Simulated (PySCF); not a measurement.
Calculation: B3LYP-D3(BJ)/def2-TZVP // r2SCAN-D4/def2-SVP (PySCF). Isolated molecules, 0 K electronic values unless said otherwise. B3LYP has the VWN-RPA correlation part, as in Gaussian. 

Reference species: [W(F)6] (neutral, multiplicity 1).

```yaml
coordination_number: 6
charge on the central atom (Mulliken): 1.84 e
LUMO: -5.00 eV
```

After one change: the coordination number hardly moves; the charge on the central atom (Mulliken) drops by 0.70 e; the LUMO rises by 2.75 eV.

Problem. Which change was made? The new species is one of these.
A. [W(F)4(CH3)2]
B. [W(F)5(CH3)]
C. [W(CH3)6]
D. [W(F)2(CH3)4]

Solution. C, [W(CH3)6]
